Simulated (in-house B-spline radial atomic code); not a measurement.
# wB97X excitations of Fl²⁺

Method: wB97X. Computed with a B-spline radial code for spherical atoms: linear response of the closed shell [Rn] 5f14 6d10 7s2 with the functional's adiabatic kernel; scalar-relativistic (spin-free one-electron X2C), finite nucleus, no spin-orbit coupling, no double excitations, S, P, D and F terms only; shells from n = 5 respond. Only terms of natural parity with L up to 3 were computed.

The configuration is carried over from the isoelectronic series.

Spin-orbit coupling is strong here, so these LS terms don't match observed levels.

Command:
```bash
python run_td.py task.json out
```
Settings (radii: box in bohr, nucleus in fm):
```
Z                        114
electrons                112
configuration            [Rn] 5f14 6d10 7s2
hamiltonian              x2c
method                   wb97x
box_radius               29.48
rms_radius               6.10357
intervals                72
```

Time taken, with all properties: 3.9 s on 1 thread of AMD EPYC 9R45 96-Core Processor (Zen 5), on a shared host.

The lowest states, in the order of their Tamm-Dancoff energies; the method's threshold (minus the highest occupied level) is 33.71 eV. Labels give the largest channel, * marks a mixed state, and oscillator strengths are full-response dipole values. Semilocal kernels can invert the small singlet-triplet splittings of Rydberg terms. Energies in eV:

| state | full response | Tamm-Dancoff | oscillator strength |
| --- | --- | --- | --- |
| 7s → 7p 3P | 13.311 | 13.374 | - |
| 7s → 7p 1P | 14.537 | 14.673 | 0.778 |
| 6d → 7p 3P | ? | ? | - |
| 6d → 7p 3F | 16.099 | 16.140 | - |
| 6d → 7p 1F | 16.488 | 16.496 | - |
| 6d → 7p 1P | 17.684 | 17.924 | 1.84 |
| 7s → 8s 3S | 20.911 | 20.920 | - |
| 7s → 8s 1S | 21.416 | 21.438 | - |
| 7s → 7d 3D | 23.120 | 23.127 | - |
| 7s → 7d 1D | 23.205 | 23.215 | - |
| 7s → 8p 3P | 23.998 | 24.008 | - |
| 6d → 8s 3D | ? | ? | - |
| 6d → 8s 1D | 24.345 | 24.353 | - |
| 7s → 8p 1P | 24.511 | 24.534 | 0.0136 |
| 7s → 6f 3F | 25.899 | 25.907 | - |
| 7s → 6f 1F | 26.105 | 26.113 | - |

Q: Where does 6d → 7p 3P lie?

A: At 15.980 eV in full response, 16.023 eV in Tamm-Dancoff.

Q: Where does 6d → 8s 3D lie?

A: At 24.214 eV in full response, 24.218 eV in Tamm-Dancoff.

Q: How large is the singlet-triplet splitting of 7s → 7p (P terms) in Tamm-Dancoff?

A: 1.3 eV, from the unrounded values.

Q: What polarisabilities and dispersion coefficient does the method give?

A: Dipole 12.76 bohr³, quadrupole 37.97 bohr⁵, C6 117.6 hartree·bohr⁶ for two such species.
